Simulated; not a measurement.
A set of 12 reactions (group exchange), with CCSD(T)/CBS values in kJ/mol:

```csv
reaction,ΔE
`N[BH][SnH]([F])[Cl]` + `ClCBr` → `NBCBr` + `[F][SnH]([Cl])[Cl]`,-153.6
`BCC(B)O` + `[CH3][SbH2]` → `[BH2][SbH][CH3]` + `BCCO`,-14.6
`CO[SiH](C)[SiH3]` + `C=CCCCC` → `C=CCCCCC` + `CO[SiH2][SiH3]`,47.1
`[SiH3]OCS[SiH3]` + `C=C` → `C=CCO[SiH3]` + `[SiH3]S`,-20.6
`C[SiH2][GeH3]` + `[SiH3][SiH2][GeH3]` → `[SiH3][SiH2][GeH2][SiH2][GeH3]` + CH₄,-42.2
`C=C(Br)BC` + `CB(O)[SiH3]` → `CBB(C)[SiH3]` + `C=C(O)Br`,248.8
`S=CCB1C[SiH2]1` + CH₃OH → `B1C[SiH2]1` + `COCC=S`,86.1
`B[SiH](F)CC` + `CCCBr` → `CC[SiH](C)F` + `BCCBr`,-77.1
`C=C[Si](O)(O)S` + `C=C` → `C=C[Si](O)(O)C=C` + H₂S,60.0
`CCOB(F)Cl` + `C=C(C)CC` → `C=C(C)B(F)Cl` + `CCOCC`,159.3
`C=C[Si](O)(O)S` + `FC(F)Cl` → `C=CC(F)(F)Cl` + `O[SiH](O)S`,29.1
`C[SiH2]CCCl` + `C1CC1` → `C[SiH2]C1CC1` + `CCCl`,-11.5
```

Program: an electronic-structure code. Geometries: PBE0-D4/def2-TZVP. ΔE: electronic, gas phase. CBS: MP2 limit from def2 TZ/QZ plus the TZ coupled-cluster correction, frozen cores. This one scheme is used for every species. DFT in def2-TZVPP. Elements past krypton have def2 core potentials. For Br, Ge, Sb, Sn outer-core shells are correlated without core-valence functions, which leaves a few kJ/mol of doubt a bond. Scalar relativity is left out up to krypton. One conformer a species, not always the lowest.

(1) Give the mean, mean absolute and largest difference (level minus CCSD(T)/CBS, kJ/mol) for: PBE-D4, r2SCAN-D4, PBE0-D4, ωB97X-V, B2PLYP, PBE, r2SCAN, MP2/def2-TZVPP, CCSD/def2-TZVPP, CCSD(T)/def2-TZVPP, HF/def2-QZVPP, MP2/def2-QZVPP, SCS-MP2/def2-QZVPP, CCSD/CBS(def2). (Best estimate.)

The largest T1 diagnostic in the set is 0.016, for `S=CCB1C[SiH2]1` (customary mark 0.02).

CCSD(T)/CBS is a level of theory with its own doubt, and the functionals carry their triple-zeta basis error, so these figures describe this set and don't rank the functionals.

## Answers

(1) The calculation gave: 
| level | mean | mean absolute | largest |
| --- | --- | --- | --- |
| PBE-D4 | -0.6 | 6.4 | -27.1 |
| r2SCAN-D4 | -0.9 | 3.8 | -18.9 |
| PBE0-D4 | -0.6 | 4.2 | -20.3 |
| ωB97X-V | -0.9 | 3.5 | -13.1 |
| B2PLYP | 0.2 | 2.4 | 8.6 |
| PBE | -0.5 | 6.3 | -27.2 |
| r2SCAN | -0.8 | 4.2 | -18.6 |
| MP2/def2-TZVPP | 0.8 | 2.1 | 6.3 |
| CCSD/def2-TZVPP | -0.3 | 2.1 | -4.9 |
| CCSD(T)/def2-TZVPP | -0.3 | 1.8 | -4.0 |
| HF/def2-QZVPP | -1.3 | 6.4 | -24.1 |
| MP2/def2-QZVPP | 1.0 | 2.8 | -6.7 |
| SCS-MP2/def2-QZVPP | 0.5 | 1.7 | 5.8 |
| CCSD/CBS(def2) | 0.0 | 1.1 | 3.6 |

Wall-clock times of runs on species here (3 to 21 atoms): PBE-D4/def2-TZVPP single point (46 runs), 0.2 to 12 s each on 2 to 4 threads, plus one NVIDIA H100 GPU for 6 of the runs; wB97X-V/def2-TZVPP single point (46 runs), 0.45 to 12 s each on 2 to 4 threads, plus one NVIDIA H100 GPU for 6 of the runs; MP2/def2-QZVPP single point (42 runs), 3.2 to 38 s each on 2 to 4 threads, plus one NVIDIA H100 GPU for 6 of the runs; PBE0-D4/def2-TZVP vibrational analysis (32 runs), 1.7 s to 3.8 min each on 2 to 4 threads. They ran on various AMD EPYC, Arm Neoverse and Intel Xeon processors (where recorded). Some hosts and some GPUs were shared, so the times are rough. The program was a development build.
